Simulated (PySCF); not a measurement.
**Vertical ionisation of several complexes**

Computed with PySCF 2.14.0, PBE0, def2-SVP on the ligands and scalar-relativistic core potentials on the metal (def2; Stuttgart 1997 for actinides; CRENBL for Ra), no spin-orbit coupling, vacuum. One electron is taken off at the relaxed geometry; the lower of the one or two spin states computed is given. Charges are Mulliken's.

The compounds:

```
     compound    state  point group  M–first ligand (Å)
     Yb(CH3)2  singlet          C2v               2.421
    YCl3(NH3)  singlet          C3v               2.467
    LaF3(H2O)  singlet           Cs               2.157
         PbI4  singlet           Td               2.775
Y(OCH3)3(H2O)  singlet           Cs               2.052
       Pb(ox)  singlet          C2v               2.145
```

(1) Order them by vertical ionisation energy, lowest first.
A. PbI4
B. Pb(ox)
C. Y(OCH3)3(H2O)
D. YCl3(NH3)
E. Yb(CH3)2
F. LaF3(H2O)

(2) What are the other results?

One start shape was tried for each compound. Distances are means of the shortest metal–ligand contacts. Open shells may have lower solutions than those found. Not shown here to be minima: Y(OCH3)3(H2O). Ligands: ox oxalate.

Answers

(1) E (6.93 eV), C (8.28 eV), B (9.30 eV), A (9.47 eV), D (10.36 eV), F (11.24 eV).

(2) 
```
     compound  ionisation energy (eV)  −ε(HOMO) (eV)  state after  change of charge on M (e)  spin on M after (e)
     Yb(CH3)2                    6.93           4.88      doublet                       0.30                 0.15
    YCl3(NH3)                   10.36           8.44      doublet                       0.19                -0.10
    LaF3(H2O)                   11.24           8.98      doublet                       0.32                -0.05
         PbI4                    9.47           7.93      doublet                      -0.06                -0.07
Y(OCH3)3(H2O)                    8.28           6.65      doublet                       0.17                -0.11
       Pb(ox)                    9.30           7.16      doublet                       0.26                -0.01
```

Run times: 18 timed runs behind this (inputs of 5 to 19 atoms) took 3.2 s to 5.2 min of wall time each (median 20 s), on 2 to 4 threads of various Arm Neoverse and Intel Xeon processors. The hosts were shared with other jobs.
